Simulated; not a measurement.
Two isomers of C2H8OSSi: A = `OCSC[SiH3]`, B = `CSC(O)[SiH3]`.

Gas-phase electronic energies from the program, PBE0-D4/def2-TZVP geometries. CBS: MP2 limit from def2 TZ/QZ plus the TZ coupled-cluster correction, frozen cores. DFT in def2-TZVPP. B3LYP here is the variant with VWN-RPA as its local correlation; programs differ in this. Each species was taken in one conformer, which may not be the lowest.

**Question.** Which is lower in electronic energy at CCSD(T)/CBS, and by how much? (Best estimate.)

**Answer.** The calculation gave: A, by 22.8 kJ/mol.

**Question.** Give E(B) − E(A) in kJ/mol with CCSD(T)/def2-TZVPP, B3LYP, PBE0-D4, CCSD/def2-TZVPP, ωB97M-V, B2PLYP, MP2/def2-TZVPP. (Estimate.)

**Answer.** The program gave: CCSD(T)/def2-TZVPP 23.5, B3LYP 22.2, PBE0-D4 24.0, CCSD/def2-TZVPP 23.7, ωB97M-V 22.7, B2PLYP 22.7, MP2/def2-TZVPP 23.7. None reverses the order clearly.

Largest T1 diagnostic: 0.012.

Wall times of runs on species here (13 atoms): PBE0-D4/def2-TZVPP single point (2 runs), 2.9 to 3.2 s each; CCSD(T)/def2-TZVPP single point (2 runs), 2.3 to 3.7 min each. They ran on 4 threads of Arm Neoverse V2 or Intel Xeon Platinum 8488C. The hosts were shared, and the program was a development build.
